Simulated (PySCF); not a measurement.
Family: molecular n-dopants and donors. All species are isolated molecules in the gas phase. Each species was relaxed from one start; no search for lower structures was made at this level. Strings in code marks are SMILES.

Calculation: CAM-B3LYP-D3(BJ)/def2-SVP // B3LYP-D3(BJ)/def2-SVP run with PySCF 2.14.0. Excitations are Tamm–Dancoff values on a coarser integration grid. The basis has no diffuse functions, so Rydberg states are missing or too high.

```json
[
 {"species": "TTF `C1=CSC(=C2SC=CS2)S1`", "T1 excitation (TDA) (eV)": "2.85", "adiabatic ionisation energy (no zero-point term) (eV)": "6.28", "HOMO–LUMO gap (eV)": "6.45"},
 {"species": "dihydrodimethylphenazine `CN1c2ccccc2N(C)c2ccccc21`", "T1 excitation (TDA) (eV)": "3.10", "adiabatic ionisation energy (no zero-point term) (eV)": "6.02", "HOMO–LUMO gap (eV)": "6.80"},
 {"species": "dipyranylidene `C1=CC(=C2C=COC=C2)C=CO1`", "T1 excitation (TDA) (eV)": "1.92", "adiabatic ionisation energy (no zero-point term) (eV)": "6.01", "HOMO–LUMO gap (eV)": "5.89"}
]
```
